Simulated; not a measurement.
Program: an electronic-structure code.

Input file:

```yaml
crystal:
  periodic: [false, false, false]
  atoms:
    - { symbol: Si, position_ang: [-0.135234, -1.340823, -0.467378] }
    - { symbol: F, position_ang: [0.929773, -0.691884, -1.537072] }
    - { symbol: F, position_ang: [-1.511673, -0.63149, -1.017222] }
    - { symbol: H, position_ang: [-0.504366, 0.537687, 1.41512] }
    - { symbol: "N", position_ang: [0.148265, 0.42671, 0.642164] }
    - { symbol: H, position_ang: [-0.023274, 1.171394, -0.03279] }
    - { symbol: H, position_ang: [1.096608, 0.528407, 0.997178] }
basis:
  gaussian: { orbitals: "6-31G*" }
hamiltonian:
  xc: r2scanh
neb:
  order_check: false
  images: 0
  f_tol: 0.05
  max_iterations: 8
  final_atoms:
    - { symbol: Si, position_ang: [-0.22967131, -0.58611813, -0.13348748] }
    - { symbol: F, position_ang: [0.73782645, -1.33007172, -1.16837783] }
    - { symbol: F, position_ang: [-1.61859881, -0.4867467, -0.91356738] }
    - { symbol: H, position_ang: [-0.34760435, -1.40875796, 1.08106045] }
    - { symbol: "N", position_ang: [0.28244109, 0.96500461, 0.311113] }
    - { symbol: H, position_ang: [0.37404361, 1.73120782, -0.33925117] }
    - { symbol: H, position_ang: [0.80166231, 1.11548309, 1.16251042] }
  initial_path:
    images:
      - { positions_ang: [[-0.135234, -1.340823, -0.467378], [0.929773, -0.691884, -1.537072], [-1.511673, -0.63149, -1.017222], [-0.504366, 0.537687, 1.41512], [0.148265, 0.42671, 0.642164], [-0.023274, 1.171394, -0.03279], [1.096608, 0.528407, 0.997178]] }
      - { positions_ang: [[-0.19726351, -1.30569968, -0.43090269], [0.91130951, -0.85615316, -1.48451475], [-1.48463435, -0.60112279, -1.09991933], [-0.42161254, 0.32185715, 1.3009498], [0.1852691, 0.52630606, 0.59580414], [-0.10980715, 1.26742086, 0.14133598], [1.11683794, 0.64739257, 0.97724684]] }
      - { positions_ang: [[-0.25929302, -1.27057636, -0.39442738], [0.89284603, -1.02042232, -1.43195749], [-1.45759571, -0.57075558, -1.18261666], [-0.33885908, 0.1060273, 1.1867796], [0.2222732, 0.62590212, 0.54944428], [-0.1963403, 1.36344772, 0.31546196], [1.13706788, 0.76637813, 0.95731569]] }
      - { positions_ang: [[-0.32132253, -1.23545305, -0.35795207], [0.87438254, -1.18469148, -1.37940024], [-1.43055706, -0.54038837, -1.26531398], [-0.25610562, -0.10980256, 1.0726094], [0.2592773, 0.72549818, 0.50308442], [-0.28287345, 1.45947457, 0.48958794], [1.15729781, 0.8853637, 0.93738453]] }
      - { positions_ang: [[-0.38335204, -1.20032973, -0.32147676], [0.85591905, -1.34896063, -1.32684298], [-1.40351842, -0.51002117, -1.34801131], [-0.17335216, -0.32563241, 0.9584392], [0.2962814, 0.82509424, 0.45672455], [-0.36940659, 1.55550143, 0.66371392], [1.17752775, 1.00434926, 0.91745338]] }
      - { positions_ang: [[-0.34493186, -1.04677683, -0.27447944], [0.8263959, -1.34423841, -1.28722669], [-1.45728852, -0.50420255, -1.23940033], [-0.2169152, -0.5964138, 0.98909451], [0.29282132, 0.86007183, 0.42032167], [-0.18354404, 1.59942803, 0.41297265], [1.08356139, 1.03213272, 0.97871764]] }
      - { positions_ang: [[-0.30651167, -0.89322393, -0.22748212], [0.79687275, -1.33951618, -1.24761041], [-1.51105861, -0.49838393, -1.13078935], [-0.26047825, -0.86719519, 1.01974983], [0.28936125, 0.89504942, 0.38391878], [0.00231851, 1.64335462, 0.16223138], [0.98959503, 1.05991618, 1.0399819]] }
      - { positions_ang: [[-0.26809149, -0.73967103, -0.1804848], [0.7673496, -1.33479395, -1.20799412], [-1.56482871, -0.49256532, -1.02217836], [-0.3040413, -1.13797657, 1.05040514], [0.28590117, 0.93002701, 0.34751589], [0.18818106, 1.68728122, -0.0885099], [0.89562867, 1.08769963, 1.10124616]] }
      - { positions_ang: [[-0.22967131, -0.58611813, -0.13348748], [0.73782645, -1.33007172, -1.16837783], [-1.61859881, -0.4867467, -0.91356738], [-0.34760435, -1.40875796, 1.08106045], [0.28244109, 0.96500461, 0.311113], [0.37404361, 1.73120782, -0.33925117], [0.80166231, 1.11548309, 1.16251042]] }
```

Command:

```bash
$ dft run input.yaml --threads 2 --pin off --max-ram 3072MiB --backend cpu --events-out ev --progress --plain --runs-dir out
```

Q: What does the program answer?

A: The input was rejected before any iteration.

```
Error: 2 input errors — fix all and re-run
  1. invalid value for `neb.images`: must be ≥ 1; got 0
  2. invalid value for `neb.initial_path`: its number of entries is 9 where neb.images is 0 — a listed band holds both endpoints and every movable image in path order, neb.images + 2 = 2 entries, and is never re-spaced: set neb.images to 7, or list 2 entries
```

The r2SCANh/6-31G* path search behind this (7 atoms in its input) lasted 0.03 s of wall time on 2 threads of Intel Xeon Platinum 8559C (Emerald Rapids). The host was shared, and the program was a development build.
